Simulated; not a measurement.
The same group exchange along the group F, Cl, I.

Computed with an electronic-structure code on PBE0-D4/def2-TZVP structures; ΔE is electronic, products minus reactants. CCSD(T)/CBS is the MP2 limit (def2-TZVPP, def2-QZVPP) plus CCSD(T) − MP2 in def2-TZVPP, frozen cores. DFT in def2-TZVPP. def2 core potentials past Kr. For Ga, I outer-core shells are correlated without core-valence functions, which leaves a few kJ/mol of doubt a bond. Scalar relativity is left out up to krypton.

| reaction | ωB97X-V (kcal/mol) | CCSD(T)/CBS(def2) (kcal/mol) |
| --- | --- | --- |
| `[F][Ga]([F])[F]` + propene → `[F][GaH][F]` + `C=C(C)F` | 24.6 | 27.1 |
| gallium trichloride + propene → `[Cl][GaH][Cl]` + `C=C(C)Cl` | 35.1 | 35.8 |
| `[I][Ga]([I])[I]` + propene → `[I][GaH][I]` + `C=C(C)I` | 39.4 | 39.5 |

Largest T1 diagnostic: 0.015, for `[F][GaH][F]`.

Wall times of runs on species here: PBE0-D4/def2-TZVP vibrational analysis (9 runs), 9 to 82 s each. They ran on 2 to 4 threads of various Arm Neoverse and Intel Xeon processors (where recorded). Some shared hosts; development build.
